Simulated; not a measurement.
C2H4FNOSi, SMILES `OC(F)=C=N[SiH3]`, relaxed with RKS PBE-D4/def2-SVP from a rough embedded geometry. The force threshold is 0.03 eV/Å; the program also tests the step.

The species carries charge 0 and has multiplicity 1.

Start:

```xyz
10

O    -1.416   -1.832    1.892
C    -1.510   -0.668    1.184
F    -2.642    0.014    1.258
C    -0.584   -0.216    0.424
N     0.379    0.061   -0.205
Si    1.371    1.005   -1.327
H    -0.483   -2.140    1.729
H     0.645    1.083   -2.639
H     2.694    0.336   -1.514
H     1.547    2.358   -0.802
```

```json
{"step": "1", "energy (eV)": "-16246.1609", "largest force (eV/Å)": "4.193", "largest move (Å)": "0.000"}
{"step": "2", "energy (eV)": "-16246.5115", "largest force (eV/Å)": "0.780", "largest move (Å)": "0.095"}
{"step": "3", "energy (eV)": "-16246.5739", "largest force (eV/Å)": "0.589", "largest move (Å)": "0.060"}
{"step": "4", "energy (eV)": "-16246.6235", "largest force (eV/Å)": "0.849", "largest move (Å)": "0.104"}
{"step": "5", "energy (eV)": "-16246.6649", "largest force (eV/Å)": "1.219", "largest move (Å)": "0.200"}
{"step": "6", "energy (eV)": "-16246.7110", "largest force (eV/Å)": "1.105", "largest move (Å)": "0.173"}
{"step": "7", "energy (eV)": "-16246.7619", "largest force (eV/Å)": "0.713", "largest move (Å)": "0.068"}
{"step": "8", "energy (eV)": "-16246.8020", "largest force (eV/Å)": "1.746", "largest move (Å)": "0.194"}
{"step": "9", "energy (eV)": "-16246.8698", "largest force (eV/Å)": "0.983", "largest move (Å)": "0.079"}
{"step": "10", "energy (eV)": "-16246.9096", "largest force (eV/Å)": "0.442", "largest move (Å)": "0.099"}
{"step": "11", "energy (eV)": "-16246.9327", "largest force (eV/Å)": "0.624", "largest move (Å)": "0.153"}
{"step": "12", "energy (eV)": "-16246.9487", "largest force (eV/Å)": "0.676", "largest move (Å)": "0.074"}
{"step": "13", "energy (eV)": "-16246.9625", "largest force (eV/Å)": "0.519", "largest move (Å)": "0.200"}
{"step": "14 (rejected)", "energy (eV)": "-16246.9605", "largest force (eV/Å)": "0.419", "largest move (Å)": "0.200"}
{"step": "15", "energy (eV)": "-16246.9797", "largest force (eV/Å)": "0.066", "largest move (Å)": "0.066"}
{"step": "16", "energy (eV)": "-16246.9810", "largest force (eV/Å)": "0.074", "largest move (Å)": "0.032"}
{"step": "17 (rejected)", "energy (eV)": "-16246.9809", "largest force (eV/Å)": "0.084", "largest move (Å)": "0.029"}
{"step": "18", "energy (eV)": "-16246.9815", "largest force (eV/Å)": "0.032", "largest move (Å)": "0.015"}
{"step": "19", "energy (eV)": "-16246.9819", "largest force (eV/Å)": "0.015", "largest move (Å)": "0.029"}
```

End:

```xyz
10

O    -1.351   -2.073    1.139
C    -1.304   -0.719    1.098
F    -2.452   -0.075    1.440
C    -0.262   -0.040    0.618
N     0.746    0.579    0.266
Si    1.331    1.061   -1.345
H    -1.282   -2.361    2.072
H     0.425    0.640   -2.475
H     2.685    0.434   -1.502
H     1.463    2.554   -1.311
```

Run time 20 s (4 threads of an Arm Neoverse V2 on a shared host); peak host memory 0.19 GiB.
